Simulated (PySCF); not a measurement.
Geometry:
```
atom   x (Å)   y (Å)   z (Å)
  N1   1.582   2.318  -0.394
  C2   1.423   1.171  -0.456
 Ge3   1.105  -0.734  -0.539
  O4  -0.608  -0.975  -0.219
 Si5  -1.860  -0.094   0.447
  H6   1.413  -1.212  -1.957
  H7   1.940  -1.394   0.560
  H8  -2.138   1.121  -0.374
  H9  -1.519   0.326   1.840
 H10  -3.056  -0.981   0.467
```

Geometry: PBE0-D3(BJ)/def2-SVP; GIAO absolute shieldings from PySCF 2.14, gas phase, non-relativistic, averaged over equivalent atoms.

At PBE0/pcSseg-1 (141 basis functions, 20 s wall time on 1 thread of an x86-64 server CPU, shared host):
```
    atoms  σ (ppm)
       N1   -105.3
       C2     61.0
      Ge3   1434.7
       O4    342.4
      Si5    380.7
    H6/H7    26.04
H8/H9/H10    26.16
```

Question: Estimate the result of repeating the calculation with wB97X-D/pcSseg-2.

Answer: 
```json
{"atoms": "N1", "σ at wB97X-D/pcSseg-2": "-105.5", "change": "-0.2"}
{"atoms": "C2", "σ at wB97X-D/pcSseg-2": "56.0", "change": "-5.0"}
{"atoms": "Ge3", "σ at wB97X-D/pcSseg-2": "1437.6", "change": "+2.9"}
{"atoms": "O4", "σ at wB97X-D/pcSseg-2": "333.2", "change": "-9.2"}
{"atoms": "Si5", "σ at wB97X-D/pcSseg-2": "374.6", "change": "-6.1"}
{"atoms": "H6/H7", "σ at wB97X-D/pcSseg-2": "26.17", "change": "+0.13"}
{"atoms": "H8/H9/H10", "σ at wB97X-D/pcSseg-2": "26.26", "change": "+0.10"}
```

The largest change is at O4 (oxygen bonded to Ge, Si). Cost: 284 basis functions, 78 s wall time on 1 thread of an x86-64 server CPU, shared host.

Relativistic effects, spin–orbit coupling among them, are left out; they matter for Ge and for the light atoms bonded to it.
